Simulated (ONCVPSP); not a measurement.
# Building the ONCV potential for bismuth (Bi) (PBE, scalar-relativistic).

ONCVPSP 4.0.1 input, shortened (lines: element, Z, core and valence counts, functional; n l f; lmax; l rc ep ncon nbas qcut; lloc lpopt rc5 dvloc0; l nproj debl; icmod fcfact rcfact), PBE, scalar-relativistic:

```
  Bi 83.00   11    4        4      upf
    1    0    2.00
    2    0    2.00
    2    1    6.00
    3    0    2.00
    3    1    6.00
    3    2   10.00
    4    0    2.00
    4    1    6.00
    4    2   10.00
    4    3   14.00
    5    0    2.00
    5    1    6.00
    5    2   10.00
    6    0    2.00
    6    1    2.00
    3
    0    1.50    0.00    4    9    4.40
    1    1.20    0.00    4    7   11.40
    2    1.30    0.00    3    8    7.90
    3    1.60    0.31    5    8    7.00
    4    5    0.90    0.00
    0    3    0.60
    1    3    3.70
    2    2    3.20
    3    3    1.80
    0    0.00    0.00
```

All-electron outer shells of the reference configuration (PBE, scalar-relativistic, ld1.x):

```
shell  level (eV)  outermost node (bohr)  outermost maximum (bohr)
   5s     -165.93                   0.44                      0.77
   4f     -160.75                      –                      0.34
   5p     -104.00                   0.48                      0.86
   5d      -35.19                   0.51                      1.03
   6s      -22.11                   0.98                      1.86
   6p      -11.44                   1.14                      2.35
```

Does the generator finish with these settings?

No. ONCVPSP 4.0.1 stopped with "optimize: ERROR ps0norm > uunorm, code will stop": the continuity conditions at rc already need more norm inside rc than the all-electron wave has, so norm conservation cannot be met. It happened in the s channel.

Cost: the ONCVPSP run behind this lasted 0.35 s of wall time on one thread (processor not recorded).
